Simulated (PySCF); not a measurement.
Constitutional and geometric isomers with formula H4B2Si. All species are isolated molecules in the gas phase. One relaxed conformer stands for each flexible species; it need not be the lowest. Strings in code marks are SMILES.

Computed with PySCF with PBE-D3(BJ)/def2-TZVP // B3LYP-D3(BJ)/def2-TZVP. Delta-SCF ions had no search for a lower state. Excitations are Tamm–Dancoff values on a coarser integration grid. The basis has no diffuse functions, so Rydberg states are missing or too high.

```
species            S1 oscillator strength  vertical ionisation energy (Delta-SCF) (eV)  LUMO (eV)  S1–T1 gap (TDA) (eV)  HOMO (eV)
-----------------  ----------------------  -------------------------------------------  ---------  --------------------  ---------
`B1B[SiH2]1`                        0.003                                         9.12      -2.77                  1.62      -6.14
`B(=B)[SiH3]`                       0.004                                            –      -5.18                  0.72      -4.92
`B(/[H])=[SiH]/B`                   0.000                                         8.38      -3.84                  0.49      -5.55
`[SiH2]=BB`                         0.000                                         8.36      -3.44                  0.70      -5.57
```
